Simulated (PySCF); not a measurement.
Isomers of C2H5B. All species are isolated molecules in the gas phase. One relaxed conformer stands for each flexible species; it need not be the lowest. Strings in code marks are SMILES.

The HOMO–LUMO gap from two functionals at the same geometries (PBE0-D4/def2-TZVP), both in PySCF: PBE-D3(BJ)/def2-TZVP and PBE0-D4/def2-TZVP. 

| species | PBE0-D4/def2-TZVP (eV) |
|---|---|
| `B1CC1` | 6.12 |
| `B=CC` | 4.93 |
| `BC=C` | 6.42 |

### Question
What does PBE-D3(BJ)/def2-TZVP give for each?

### Answer

- `B1CC1`: 3.80
- `B=CC`: 2.85
- `BC=C`: 4.39
Over these rows, drawn at random from the members with no instability flagged (it was tested for open shells, ions and some series alone), PBE minus PBE0-D4: mean -2.14 eV, from -2.32 eV to -2.03 eV.
